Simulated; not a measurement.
Consider the formal exchange of groups at the Si–S bond: `C[SiH](S)[SeH]` + SiH₄ → `C[SiH]([SiH3])[SeH]` + H₂S.

Calculated with an electronic-structure code (gas phase, PBE0-D4/def2-TZVP geometries, no zero-point term in ΔE). CCSD(T)/CBS adds triple-zeta CCSD(T) − MP2 to the extrapolated MP2 energy (def2 sets, frozen cores). This one scheme is used for every species. Functionals use def2-TZVPP. B3LYP here is the variant with VWN-RPA as its local correlation; programs differ in this. For Se outer-core shells are correlated without core-valence functions, which leaves a few kJ/mol of doubt a bond. Scalar relativity is left out up to krypton. Each species was taken in one conformer, which may not be the lowest.

```tsv
level	ΔE (kJ/mol)
PBE0-D4	55.0
B3LYP	60.4
```

(1) What does CCSD(T)/CBS give? (Best estimate.)

Largest T1 diagnostic among the species: 0.011.

Results:

(1) The program gave: +62.0 kJ/mol. The listed levels differ from it by -7.0, -1.6 kJ/mol.

From PBE to PBE0 (25 % exact exchange), in def2-TZVPP and without D4, ΔE moves by +3.0 kJ/mol.

CCSD(T)/CBS has its own doubt, a few kJ/mol and more with outer-core shells, so smaller differences from it don't rank the levels.

Wall-clock times of runs on species here (3 to 12 atoms): PBE0-D4/def2-TZVPP single point (4 runs), 0.25 to 4.9 s each; CCSD(T)/def2-TZVPP single point (4 runs), 0.3 s to 5.2 min each. They ran on 2 to 4 threads of Arm Neoverse V1 (where recorded). Some hosts were shared with other jobs. The program was a development build.
